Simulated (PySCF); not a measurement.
Computed vibrations of ThO2

ThO2 (singlet). PySCF 2.14.0, RKS BP86, Th Stuttgart RSC 1997 with ECP60, O def2-SVP; non-relativistic Hamiltonian with scalar-relativistic core potentials where named; density fitting; no spin-orbit coupling. Central differences of gradients.

```xyz
3

Th    0.0000    0.0000    0.0000
O     0.0000    0.0000    1.9055
O     0.0000    0.0000   -1.9055
```

Run from Python with OMP_NUM_THREADS=2. Where DIIS fails, smearing, a level shift and second-order steps follow.
It took 19 s on 2 threads of AMD EPYC 9R14 (Zen 4), on a shared host.

Question: What are the harmonic wavenumbers and infrared intensities?

Answer: Modes are labelled in D∞h; negative numbers are unstable modes, those under 60 cm⁻¹ near the noise; a finer grid moves soft modes by up to 10 cm⁻¹.
```json
{"cm⁻¹": "-128", "km/mol": "–", "symmetry": "πu"}
{"cm⁻¹": "-128", "km/mol": "–", "symmetry": "πu"}
{"cm⁻¹": "757", "km/mol": "0.0", "symmetry": "σg+"}
{"cm⁻¹": "769", "km/mol": "541.0", "symmetry": "σu+"}
```

Question: Is this a minimum?

Answer: No: 2 unstable; the lowest moves the atoms so:
```
Th   0.01  0.10  0.00
O   -0.08 -0.70  0.00
O   -0.08 -0.70  0.00
```
